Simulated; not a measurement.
Consider the redistribution: `C#C[SiH](Cl)OC` + `N#[C][GaH][Cl]` → `CO[SiH](Cl)C#N` + `C#[C][GaH][Cl]`.

Gas-phase electronic energies from the program, PBE0-D4/def2-TZVP geometries. CCSD(T)/CBS adds triple-zeta CCSD(T) − MP2 to the extrapolated MP2 energy (def2 sets, frozen cores). Functionals use def2-TZVPP. For Ga outer-core shells are correlated without core-valence functions, which leaves a few kJ/mol of doubt a bond. Scalar relativity is left out up to krypton. One conformer a species, not always the lowest.

(1) Is it downhill or uphill in electronic energy at CCSD(T)/CBS, and by how much? (Estimate.)

(2) What do these levels give: LDA (SPW92), r2SCAN-D4, CCSD(T)/def2-SVP, HF/def2-QZVPP, HF/CBS(def2), MP2/CBS(def2)? (An estimate is asked.)

(3) What do rigid-rotor, harmonic-oscillator terms from PBE0-D4/def2-TZVP frequencies (298.15 K, 1 bar) make of the CCSD(T)/CBS value? (An estimate is asked.)

Largest T1 diagnostic among the species: 0.013.

Results:

(1) Computed: Uphill: ΔE = +3.1 kJ/mol.

(2) The program gave: LDA (SPW92) 3.6, r2SCAN-D4 4.1, CCSD(T)/def2-SVP 4.1, HF/def2-QZVPP 4.8, HF/CBS(def2) 4.8, MP2/CBS(def2) 3.0 kJ/mol.

(3) Computed: ΔZPE = +0.1 kJ/mol, ΔH = +3.3 kJ/mol, ΔS = 1 J/(mol·K), ΔG = +3.0 kJ/mol.

Leaving LDA and LC-ωPBE aside and taking each functional with its dispersion term where it has one, the values, not all of them listed here, spread over 1.4 kJ/mol, from B2PLYP to revPBE-D4.

Wall times of runs on species here (5 to 11 atoms): revPBE-D4/def2-TZVPP single point (4 runs), 0.95 to 7 s each on 2 to 4 threads, plus one NVIDIA H100 GPU for one of the runs; PBE0-D4/def2-TZVP vibrational analysis (4 runs), 32 s to 3 min each on 2 to 4 threads. They ran on AMD EPYC 7R13 or Arm Neoverse V1 (where recorded). Some hosts and some GPUs were shared, so the times are rough. The program was a development build.
